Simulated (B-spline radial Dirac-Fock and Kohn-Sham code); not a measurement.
Db²⁺: non-radiative channels of the 4d3/2 vacancy

System: the Db²⁺ ion, [Rn] 5f14 6d2 7s1 (predicted ground configuration).

Input file task.json (cfg lists n, l and occupation; rrms is the nuclear radius in fm):

```json
{"items": [{
  "Z": 105,
  "q": 2,
  "cfg": [[1, 0, 2], [2, 0, 2], [2, 1, 6], [3, 0, 2], [3, 1, 6], [3, 2, 10], [4, 0, 2], [4, 1, 6], [4, 2, 10], [4, 3, 14], [5, 0, 2], [5, 1, 6], [5, 2, 10], [5, 3, 14], [6, 0, 2], [6, 1, 6], [6, 2, 2], [7, 0, 1]],
  "A": 268,
  "rrms": 5.9599,
  "do": ["binding", "quiet", "decay"],
  "holes": ["K", "L1", "L2", "L3", "M1", "M2", "M3", "M4", "M5", "N1", "N2", "N3", "N4", "N5", "N6", "N7"]
}]}
```

Command: `python xray_run.py task.json out`

Calculated with a radial atomic solver, using independent-particle rates on relativistic LDA orbitals of the hole state (multipoles up to L = 3, Coulomb Auger matrix elements, transition energies from Dirac-Fock). Kinetic energies are configuration averages from the vacuum level; the two-hole energies are estimated from single-hole states.

| transition | kinetic energy (eV) | width (meV) | share (%) |
| --- | --- | --- | --- |
| N4-N6O2 | 8.22 | 818 | 12.1 |
| N4-N6O3 | 143.8 | 903 | 13.3 |
| N4-N6O4 | 285.7 | 920 | 13.6 |
| N4-N6O5 | 305.7 | 948 | 14.0 |
| N4-N7O4 | 309.3 | 957 | 14.1 |
| N4-N6P1 | – | 190 | 2.8 |
| N4-N6P2 | 443.2 | 157 | 2.3 |
| N4-N6P3 | 468.8 | 132 | 1.9 |
| N4-O4O5 | 854.2 | 173 | 2.5 |
| N4-O4O7 | 1020.3 | 151 | 2.2 |

A dash stands for an energy that rests on an unreliable hole state.

Coster-Kronig rates are the weakest part of this model and often come out 1.5 to 2.5 times too large. Channels within a few eV of threshold rest on estimated energies and may be closed in reality. The listed channels hold 79 % of the non-radiative rate. Summed by principal shells, of 6.79 eV in all: NNO 75.0 %, NOO 14.8 %, NNP 8.6 %, NOP 1.2 %, NNQ 0.3 %.
